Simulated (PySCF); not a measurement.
**Spin-rotation constants: `O=C=C1CC(=O)[SiH2]O1`, C$_{4}$H$_{4}$O$_{3}$Si**

Geometry:
```
atom   x (Å)   y (Å)   z (Å)
  O1   3.482  -0.456  -0.141
  C2   2.314  -0.429  -0.152
  C3   1.020  -0.298  -0.117
  C4   0.360   0.943   0.438
  C5  -1.150   0.756   0.319
  O6  -1.934   1.593   0.686
 Si7  -1.443  -0.972  -0.477
  O8   0.163  -1.281  -0.584
  H9   0.649   1.841  -0.113
 H10   0.614   1.106   1.488
 H11  -2.013  -0.886  -1.812
 H12  -2.062  -1.917   0.440
```

Level of theory: GIAO PBE0/pcSseg-1 magnetisability, rotational g tensor and spin-rotation constants, non-relativistic, gas phase (PySCF 2.14.0). Geometry: GFN2-xTB.

Problem. Give the nuclear spin-rotation constants along the inertial axes (H = +C I·J) beside the isotropic shieldings.

Solution. Rotational constants 3.5397, 1.1783, 0.8987 GHz. A star marks the isotopologue with that one atom substituted, in its own axes.
| atom | isotope | Caa (kHz) | Cbb (kHz) | Ccc (kHz) | mean (kHz) | σ (ppm) |
| --- | --- | --- | --- | --- | --- | --- |
| H9 | 1H | -0.316 | -0.065 | -0.024 | -0.135 | 28.1 |
| H10 | 1H | -0.317 | -0.065 | -0.023 | -0.135 | 28.1 |
| H11 | 1H | -0.318 | -0.067 | 0.005 | -0.127 | 26.9 |
| H12 | 1H | -0.318 | -0.067 | 0.005 | -0.126 | 26.9 |
| O1 | 17O* | -3.046 | -0.181 | -0.466 | -1.231 | -229.4 |
| C2 | 13C* | 2.082 | 0.486 | 0.445 | 1.004 | -67.7 |
| C3 | 13C* | 1.230 | 0.244 | 0.180 | 0.551 | 95.7 |
| C4 | 13C* | 0.528 | 0.249 | 0.153 | 0.310 | 145.1 |
| C5 | 13C* | 2.251 | 0.653 | 0.251 | 1.052 | -61.1 |
| O6 | 17O* | -4.519 | -1.141 | -0.001 | -1.887 | -523.8 |
| Si7 | 29Si* | -1.742 | -0.794 | -0.490 | -1.009 | 399.2 |
| O8 | 17O* | 0.097 | -0.110 | -0.024 | -0.012 | 358.8 |

For the geometry as given, no vibrational averaging.

Problem. How do the rotational constants and the g tensor change when H9, H10, H11, H12 are replaced by deuterium?

Solution. Constants 3.1489, 1.1470, 0.8676 GHz; g -0.0809, -0.0299, -0.0188, against -0.0911, -0.0306, -0.0194 before.

The PySCF run behind this (12 atoms in its input) took 21 s (wall time) on one thread of Arm Neoverse V2, with a peak memory of 0.74 GiB. The host was shared with other jobs, which can slow a run.
